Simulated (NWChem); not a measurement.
System: BNH$_{6}$; SMILES of its parts B.N

The following NWChem deck was run.

```
start job
memory heap 200 mb stack 900 mb global 1100 mb
geometry units angstroms noautosym nocenter noautoz
  B      0.000000     0.000000     0.925782
  H      1.160926     0.212454     1.251465
  H     -0.764454     0.899165     1.251465
  H     -0.396473    -1.111619     1.251465
  N      0.000000     0.000000    -0.709906
  H      0.614166    -0.726393    -1.079678
  H      0.321992     0.895080    -1.079678
  H     -0.936158    -0.168687    -1.079678
end
basis spherical
  * library 6-31g*
end
dft
  xc b3lyp
  iterations 150
end
tddft
  nroots 8
end
task tddft energy
```

Excerpt of the output:

```
             Northwest Computational Chemistry Package (NWChem) 7.3.0
             --------------------------------------------------------

                             Geometry "geometry" -> ""
                             -------------------------

 Output coordinates in angstroms (scale by  1.889725989 to convert to a.u.)

  No.       Tag          Charge          X              Y              Z
 ---- ---------------- ---------- -------------- -------------- --------------
    1 B                    5.0000     0.00000000     0.00000000     0.92578200
    2 H                    1.0000     1.16092600     0.21245400     1.25146500
    3 H                    1.0000    -0.76445400     0.89916500     1.25146500
    4 H                    1.0000    -0.39647300    -1.11161900     1.25146500
    5 N                    7.0000     0.00000000     0.00000000    -0.70990600
    6 H                    1.0000     0.61416600    -0.72639300    -1.07967800
    7 H                    1.0000     0.32199200     0.89508000    -1.07967800
    8 H                    1.0000    -0.93615800    -0.16868700    -1.07967800

 Effective nuclear repulsion energy (a.u.)      40.6037643095

                                 NWChem DFT Module
                                 -----------------

 Summary of "ao basis" -> "ao basis" (spherical)
 ------------------------------------------------------------------------------
       Tag                 Description            Shells   Functions and Types
 ---------------- ------------------------------  ------  ---------------------
 B                           6-31g*                  6       14   3s2p1d
 H                           6-31g*                  2        2   2s
 N                           6-31g*                  6       14   3s2p1d

            General Information
            -------------------
          SCF calculation type: DFT
          Wavefunction type:  closed shell.
          No. of atoms     :     8
          No. of electrons :    18
           Alpha electrons :     9
            Beta electrons :     9
          Charge           :     0
          Spin multiplicity:     1
          Use of symmetry is: off; symmetry adaption is: off
          Maximum number of iterations: 150
          AO basis - number of functions:    40
                     number of shells:    24
          Convergence on energy requested:  1.00D-06
          Convergence on density requested:  1.00D-05
          Convergence on gradient requested:  5.00D-04

              XC Information
              --------------
                         B3LYP Method XC Potential
                     Hartree-Fock (Exact) Exchange  0.200
                        Slater Exchange Functional  0.800 local
                    Becke 1988 Exchange Functional  0.720 non-local
              Lee-Yang-Parr Correlation Functional  0.810
                  VWN I RPA Correlation Functional  0.190 local

             Grid Information
             ----------------
          Grid used for XC integration:  medium
          Radial quadrature: Mura-Knowles
          Angular quadrature: Lebedev.
          Tag              B.-S. Rad. Rad. Pts. Rad. Cut. Ang. Pts.
          ---              ---------- --------- --------- ---------
          B                   0.85       49           7.0       434
          H                   0.35       45           8.0       434
          N                   0.65       49           7.0       434
          Grid pruning is: on
          Number of quadrature shells:   368
          Spatial weights used:  Erf1

      Superposition of Atomic Density Guess
      -------------------------------------

 Sum of atomic energies:         -81.80922197

      Non-variational initial energy
      ------------------------------

 Total energy =     -82.933855
 1-e energy   =    -188.898435
 2-e energy   =      65.360815
 HOMO         =      -0.370520
 LUMO         =       0.096412

   convergence    iter        energy       DeltaE   RMS-Dens  Diis-err
 ---------------- ----- ----------------- --------- --------- ---------
 d= 0,ls=0.0,diis     1    -83.1776260834 -1.24D+02  1.20D-02  2.23D-01
 d= 0,ls=0.0,diis     2    -83.2073044443 -2.97D-02  4.03D-03  2.92D-02
 d= 0,ls=0.0,diis     3    -83.2093880781 -2.08D-03  1.49D-03  1.60D-02
 d= 0,ls=0.0,diis     4    -83.2111241498 -1.74D-03  3.55D-04  4.08D-04
 d= 0,ls=0.0,diis     5    -83.2111677820 -4.36D-05  9.83D-05  2.63D-05
  Resetting Diis
 d= 0,ls=0.0,diis     6    -83.2111716947 -3.91D-06  6.91D-06  1.13D-07
 d= 0,ls=0.0,diis     7    -83.2111717115 -1.68D-08  1.05D-06  9.39D-10

         Total DFT energy =      -83.211171711474
      One electron energy =     -190.893415561327
           Coulomb energy =       80.307842234800
    Exchange-Corr. energy =      -13.229362694463
 Nuclear repulsion energy =       40.603764309515

 Numeric. integr. density =       18.000000193156

                       DFT Final Molecular Orbital Analysis
                       ------------------------------------

 Vector    7  Occ=2.000000D+00  E=-3.480337D-01
              MO Center= -1.9D-07, -3.3D-07,  7.0D-01, r^2= 2.1D+00
   Bfn.  Coefficient  Atom+Function         Bfn.  Coefficient  Atom+Function
  ----- ------------  ---------------      ----- ------------  ---------------
    25      0.360998  5 N  pz                29      0.253751  5 N  pz
     5     -0.240958  1 B  pz                26      0.214083  5 N  s
     2     -0.173160  1 B  s                  6     -0.169746  1 B  s
    16     -0.144658  2 H  s                 18     -0.144657  3 H  s
    20     -0.144657  4 H  s                 15     -0.140763  2 H  s

 Vector    8  Occ=2.000000D+00  E=-2.642838D-01
              MO Center=  2.4D-02, -3.4D-01,  1.1D+00, r^2= 1.7D+00
   Bfn.  Coefficient  Atom+Function         Bfn.  Coefficient  Atom+Function
  ----- ------------  ---------------      ----- ------------  ---------------
     4      0.319588  1 B  py                20     -0.303577  4 H  s
    19     -0.264592  4 H  s                 16      0.206729  2 H  s
     3      0.195346  1 B  px                15      0.180187  2 H  s
     8      0.146088  1 B  py                18      0.096847  3 H  s
     7      0.089300  1 B  px                17      0.084405  3 H  s

[...]

                                NWChem TDDFT Module
                                -------------------

            General Information
            -------------------
           No. of orbitals :      80
            Alpha orbitals :      40
             Beta orbitals :      40
        Alpha frozen cores :       0
         Beta frozen cores :       0
     Alpha frozen virtuals :       0
      Beta frozen virtuals :       0
         Spin multiplicity :       1
    Number of AO functions :      40
        Use of symmetry is : off
      Symmetry adaption is : off
         Schwarz screening :  0.10D-07

              XC Information
              --------------
                  B3LYP Method XC Potential
              Hartree-Fock (Exact) Exchange   0.20
                 Slater Exchange Functional   0.80 local
             Becke 1988 Exchange Functional   0.72 non-local
       Lee-Yang-Parr Correlation Functional   0.81
           VWN I RPA Correlation Functional   0.19 local

             TDDFT Information
             -----------------
          Calculation type : TDDFT
         Wavefunction type : Restricted singlets & triplets
          No. of electrons :      18
           Alpha electrons :       9
            Beta electrons :       9
              No. of roots :       8
          Max subspacesize :    5600
            Max iterations :     100
               Target root :       1
           Target symmetry : none
      Symmetry restriction : off
                 Algorithm : Optimal
        Davidson threshold :  0.10D-03

    8 smallest eigenvalue differences (eV)
--------------------------------------------------------
  No. Spin  Occ  Vir  Irrep   E(Occ)    E(Vir)   E(Diff)
--------------------------------------------------------
    1    1    9   10 a        -0.264     0.027     7.939
    2    1    8   10 a        -0.264     0.027     7.939
    3    1    9   11 a        -0.264     0.102     9.966
    4    1    8   11 a        -0.264     0.102     9.966
    5    1    9   12 a        -0.264     0.102     9.966
    6    1    8   12 a        -0.264     0.102     9.966
    7    1    7   10 a        -0.348     0.027    10.218
    8    1    7   11 a        -0.348     0.102    12.244
--------------------------------------------------------

  Entering Davidson iterations
  Restricted singlet excited states

  Iter   NTrls   NConv    DeltaV     DeltaE      Time
  ----  ------  ------  ---------  ---------  ---------
    1      8       0     0.11E+00   0.10+100        3.9
    2     24       0     0.39E-01   0.51E-02        6.4
    3     40       0     0.19E-01   0.15E-02        6.4
    4     56       1     0.41E-02   0.60E-03        6.4
    5     70       4     0.97E-03   0.72E-05        5.9
    6     78       7     0.31E-03   0.26E-06        4.0
    7     80       8     0.90E-04   0.24E-07        2.0
  ----  ------  ------  ---------  ---------  ---------
  Convergence criterion met

  Ground state a         -83.211171711474 a.u.

  ----------------------------------------------------------------------------
  Root   1 singlet a              0.252579813 a.u.                6.8730 eV
  ----------------------------------------------------------------------------
     Transition Moments    X  0.02329   Y -0.01722   Z  0.00000
     Dipole Oscillator Strength                    0.0001412394
     Electric Quadrupole                           0.0000000161
     Magnetic Dipole                               0.0000015987
     Total Oscillator Strength                     0.0001428542

     Occ.    8  a   ---  Virt.   10  a   -0.09220 X
     Occ.    9  a   ---  Virt.   10  a    0.99493 X
  ----------------------------------------------------------------------------
  Root   2 singlet a              0.252579943 a.u.                6.8731 eV
  ----------------------------------------------------------------------------
     Transition Moments    X  0.01722   Y  0.02329   Z  0.00000
     Dipole Oscillator Strength                    0.0001412598
     Electric Quadrupole                           0.0000000161
     Magnetic Dipole                               0.0000015987
     Total Oscillator Strength                     0.0001428745

     Occ.    8  a   ---  Virt.   10  a    0.99493 X
     Occ.    9  a   ---  Virt.   10  a    0.09220 X
  ----------------------------------------------------------------------------
  Root   3 singlet a              0.325183606 a.u.                8.8487 eV
  ----------------------------------------------------------------------------
     Transition Moments    X  0.00001   Y  0.00000   Z  0.00077
     Dipole Oscillator Strength                    0.0000001291
     Electric Quadrupole                           0.0000000000
     Magnetic Dipole                               0.0000002979
     Total Oscillator Strength                     0.0000004269

     Occ.    8  a   ---  Virt.   11  a   -0.29119 X
     Occ.    8  a   ---  Virt.   12  a    0.64418 X
     Occ.    9  a   ---  Virt.   11  a    0.64431 X
     Occ.    9  a   ---  Virt.   12  a    0.29117 X
  ----------------------------------------------------------------------------
  Root   4 singlet a              0.326572305 a.u.                8.8865 eV
  ----------------------------------------------------------------------------
     Transition Moments    X -0.08927   Y -0.03662   Z -0.00002
     Dipole Oscillator Strength                    0.0020268317
     Electric Quadrupole                           0.0000000356
     Magnetic Dipole                               0.0000004101
     Total Oscillator Strength                     0.0020272775

     Occ.    8  a   ---  Virt.   11  a   -0.08115 X
     Occ.    8  a   ---  Virt.   12  a    0.70211 X
     Occ.    9  a   ---  Virt.   11  a   -0.70208 X
     Occ.    9  a   ---  Virt.   12  a   -0.08090 X
  ----------------------------------------------------------------------------
  Root   5 singlet a              0.326572345 a.u.                8.8865 eV
  ----------------------------------------------------------------------------
     Transition Moments    X  0.03662   Y -0.08927   Z  0.00000
     Dipole Oscillator Strength                    0.0020268463
     Electric Quadrupole                           0.0000000356
     Magnetic Dipole                               0.0000004101
     Total Oscillator Strength                     0.0020272920

     Occ.    8  a   ---  Virt.   11  a    0.70210 X
     Occ.    8  a   ---  Virt.   12  a    0.08104 X
     Occ.    9  a   ---  Virt.   11  a   -0.08100 X
     Occ.    9  a   ---  Virt.   12  a    0.70209 X
  ----------------------------------------------------------------------------
  Root   6 singlet a              0.327019242 a.u.                8.8987 eV
  ----------------------------------------------------------------------------
     Transition Moments    X  0.00002   Y  0.00000   Z -0.09188
     Dipole Oscillator Strength                    0.0018406126
     Electric Quadrupole                           0.0000000231
     Magnetic Dipole                               0.0000000000
     Total Oscillator Strength                     0.0018406357

     Occ.    7  a   ---  Virt.   10  a    0.43856 X
     Occ.    8  a   ---  Virt.   11  a   -0.57844 X
     Occ.    8  a   ---  Virt.   12  a   -0.26129 X
     Occ.    9  a   ---  Virt.   11  a   -0.26106 X
     Occ.    9  a   ---  Virt.   12  a    0.57849 X
  ----------------------------------------------------------------------------
  Root   7 singlet a              0.340297507 a.u.                9.2600 eV
  ----------------------------------------------------------------------------
     Transition Moments    X  0.00000   Y  0.00000   Z -0.81719
     Dipole Oscillator Strength                    0.1515002079
     Electric Quadrupole                           0.0000000144
     Magnetic Dipole                               0.0000000000
     Total Oscillator Strength                     0.1515002223

     Occ.    6  a   ---  Virt.   10  a   -0.05625 X
     Occ.    7  a   ---  Virt.   10  a   -0.89456 X
     Occ.    7  a   ---  Virt.   13  a    0.05183 X
     Occ.    8  a   ---  Virt.   11  a   -0.28197 X
     Occ.    8  a   ---  Virt.   12  a   -0.12800 X
     Occ.    9  a   ---  Virt.   11  a   -0.12799 X
     Occ.    9  a   ---  Virt.   12  a    0.28197 X
  ----------------------------------------------------------------------------
  Root   8 singlet a              0.402728939 a.u.               10.9588 eV
  ----------------------------------------------------------------------------
     Transition Moments    X  0.10053   Y  0.06815   Z  0.00000
     Dipole Oscillator Strength                    0.0039604438
     Electric Quadrupole                           0.0000001193
     Magnetic Dipole                               0.0000012176
     Total Oscillator Strength                     0.0039617808

     Occ.    6  a   ---  Virt.   11  a   -0.06440 X
     Occ.    7  a   ---  Virt.   11  a   -0.79861 X
     Occ.    8  a   ---  Virt.   13  a   -0.54007 X
     Occ.    9  a   ---  Virt.   13  a   -0.24712 X

              Target root =      1
          Target symmetry = none
      Ground state energy =    -83.211171711474
        Excitation energy =      0.252579812802
     Excited state energy =    -82.958591898672

  stored tddft:energy   -82.958591898672083

[...]
```

Level: B3LYP/6-31G* (spherical d), full TDDFT. The geometry was optimised at PBE0/def2-SVP. B3LYP is NWChem's, with the RPA form of VWN correlation.
